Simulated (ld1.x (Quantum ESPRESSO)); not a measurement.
# astatine: one change to a TM potential, before and after

ld1.x (Quantum ESPRESSO) 7.5 input, shortened:

```
&input
   title='At', zed=85., rel=2, dft='REVPBE', iswitch=3,
   config='[Xe] 4f14 5d10 6s2 6p5 6d-2', rel_dist='average'
 /
 &inputp
   pseudotype=2, tm=.true., lloc=-1, rcloc=2.35,
   nlcc=.false.
 /
3
6S  1  0   2.00   0.00  1.80  1.80  0.0
6P  2  1   5.00   0.00  2.30  2.30  0.0
6D  3  2  -2.00   0.30  2.35  2.35  0.0
 &test
   configts(1)='6s2 6p5'
 /
```

Open shells are filled in proportion to 2j + 1 (rel_dist='average').

Change: functional PBE.

Cutoffs: the cutoffs (Ry, on a coarse ladder) from which the occupation-weighted sum of valence levels, in a spherical-Bessel basis at the reference potential, stays within 10 and 1 mRy of its value at 400 Ry; they do not see the model core or the augmentation charge, which bear on the density cutoff. Errors are all-electron minus pseudo energies relative to the spin-unpolarised reference configuration.

Task: What does the change do?

Result: The potential gets neither clearly harder nor softer (30 Ry and 55 Ry → 30 Ry and 55 Ry); of the 7 tests that both files solve, the error grows in 2 and shrinks in 5 by more than 15 % and 0.3 meV (median size 6.4 → 5.0 meV); neither file shows a bound ghost.

| quantity | base | changed |
| --- | --- | --- |
| cutoff, loose | 30 Ry | 30 Ry |
| cutoff, tight | 55 Ry | 55 Ry |
| bound ghosts | none | none |
| error for 6s2 6p4, meV [ΔE 10.64 → 10.70 eV] | -3.0 | +0.2 |
| error for 6s2 6p3, meV [ΔE 29.52 → 29.63 eV] | -22 | -3.0 |
| error for 6s2 6p2, meV [ΔE 57.33 → 57.53 eV] | -74 | -15 |
| error for 6s2 6p4.5, meV [ΔE 4.35 → 4.37 eV] | -0.6 | 0.0 |
| error for 6s1 6p5, meV [ΔE 23.81 → 23.88 eV] | +6.4 | +9.8 |
| error for 6s1 6p6, meV [ΔE 12.49 → 12.51 eV] | +2.9 | +5.0 |
| error for 6s2 6p1, meV [ΔE 94.63 → 94.95 eV] | -165 | -28 |
| s: phases at 2.56 bohr within 0.05 rad from the reference energy up to (Ry; the scan ends near 5) | 1.7 | 1.6 |
| p1/2: phases at 2.56 bohr within 0.05 rad from the reference energy up to (Ry; the scan ends near 5) | 2.5 | 2.5 |
| p3/2: phases at 2.56 bohr within 0.05 rad from the reference energy up to (Ry; the scan ends near 5) | 2.2 | 2.2 |
| d3/2: phases at 2.56 bohr within 0.05 rad from the reference energy up to (Ry; the scan ends near 5) | 0.8 | 0.8 |
| d5/2: phases at 2.56 bohr within 0.05 rad from the reference energy up to (Ry; the scan ends near 5) | 0.8 | 0.8 |

Run times: of two timed runs behind this, the shorter needed 3.7 s of wall time and the longer 3.8 s, on one thread (processor not recorded).
